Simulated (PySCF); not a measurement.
Job file and geometry (Å, from GFN2-xTB) of an NMR shielding run on SMILES FB([C@]1(B)C=C[C@@H]2C[C@H]12)F, C$_{6}$H$_{8}$B$_{2}$F$_{2}$, GIAO PBE0/pcSseg-1 NMR shielding, non-relativistic, gas phase in PySCF; density fitting, a coarse starting grid and PySCF grid level 2 are the driver's defaults:

```
$ OMP_NUM_THREADS=1 python probes_run.py task.json out

{"job": {"kind": "nmr", "xc": "PBE0", "basis": "pcSseg-1"}, "charge": 0, "multiplicity": 1}
B      1.252641    -1.293597     0.561666
C      0.746076     0.184778     0.196085
B      1.820747     1.278418     0.047821
F      2.796425     1.225699    -0.846952
F      1.887366     2.337852     0.840795
C      0.402891    -0.708975    -0.973149
C     -0.902101    -1.072767    -0.932117
C     -1.621871    -0.371736     0.126623
C     -1.616510     1.139428    -0.025550
C     -0.586126     0.493170     0.832915
H      2.328063    -1.646307     0.266722
H      0.602350    -1.925433     1.299334
H      1.073967    -0.908308    -1.790220
H     -1.383755    -1.754255    -1.614470
H     -2.460289    -0.841294     0.618742
H     -1.316528     1.548896    -0.978879
H     -2.417567     1.676991     0.457969
H     -0.614537     0.643758     1.901008
```

Q: Write the output of this run.

A: 
```
coarse grid: 15824 points
cycle   1  E = -482.1681400917  dE =  1.706e+00  |g| = 6.534e-01  |ddm| = 3.911e+00
cycle   2  E = -482.1248771749  dE =  4.326e-02  |g| = 8.765e-01  |ddm| = 1.081e+00
cycle   3  E = -482.2492820020  dE = -1.244e-01  |g| = 6.611e-02  |ddm| = 5.898e-01
cycle   4  E = -482.2497814520  dE = -4.995e-04  |g| = 4.706e-02  |ddm| = 8.976e-02
cycle   5  E = -482.2503126064  dE = -5.312e-04  |g| = 1.306e-02  |ddm| = 5.402e-02
cycle   6  E = -482.2503567847  dE = -4.418e-05  |g| = 3.881e-03  |ddm| = 1.683e-02
cycle   7  E = -482.2503601460  dE = -3.361e-06  |g| = 6.613e-04  |ddm| = 3.993e-03
final grid: 155848 points
cycle   8  E = -482.3154701884  dE = -8.039e-05  |g| = 8.855e-03  |ddm| = 4.319e-02
cycle   9  E = -482.3154592403  dE =  1.095e-05  |g| = 1.119e-02  |ddm| = 2.080e-02
cycle  10  E = -482.3154903969  dE = -3.116e-05  |g| = 8.849e-04  |ddm| = 1.180e-02
cycle  11  E = -482.3154905466  dE = -1.498e-07  |g| = 3.250e-04  |ddm| = 1.049e-03
cycle  12  E = -482.3154905655  dE = -1.889e-08  |g| = 1.187e-04  |ddm| = 3.383e-04
cycle  13  E = -482.3154905687  dE = -3.169e-09  |g| = 4.307e-05  |ddm| = 1.643e-04
cycle  14  E = -482.3154905692  dE = -4.903e-10  |g| = 8.899e-06  |ddm| = 4.818e-05
converged SCF energy = -482.3154905692

GIAO shielding tensors (ppm)
atom      isotropic    diamagn.    paramagn.     s11        s22        s33       span
  0 B       81.144     193.979    -112.835     45.368     75.844    122.219     76.851
  1 C      129.470     256.276    -126.805    111.207    119.221    157.983     46.776
  2 B       73.403     192.980    -119.577     47.458     79.049     93.700     46.243
  3 F      255.978     468.279    -212.301     97.500    303.846    366.588    269.088
  4 F      251.889     467.605    -215.716     96.570    298.799    360.298    263.728
  5 C       87.201     256.580    -169.379      2.573     94.743    164.286    161.713
  6 C       -5.980     252.097    -258.077   -127.139    -34.858    144.056    271.196
  7 C      156.191     254.797     -98.607    103.240    152.904    212.429    109.190
  8 C      166.427     254.105     -87.678    141.458    154.656    203.168     61.709
  9 C      154.947     247.778     -92.831    112.170    157.156    195.514     83.344
 10 H       28.081      30.612      -2.531     25.642     27.168     31.433      5.791
 11 H       28.597      30.562      -1.965     25.537     27.084     33.171      7.634
 12 H       27.205      32.400      -5.195     22.951     26.072     32.592      9.641
 13 H       23.324      30.929      -7.605     22.020     23.406     24.547      2.527
 14 H       29.650      31.491      -1.841     23.649     25.875     39.425     15.775
 15 H       31.979      31.610       0.368     25.622     29.821     40.493     14.871
 16 H       30.417      30.907      -0.490     25.370     26.405     39.475     14.105
 17 H       29.160      31.408      -2.247     23.290     26.004     38.186     14.896
```

Size and cost of the density-fitted run: 210 basis functions, 37 s wall time on 1 thread of an Arm Neoverse V2, shared host.
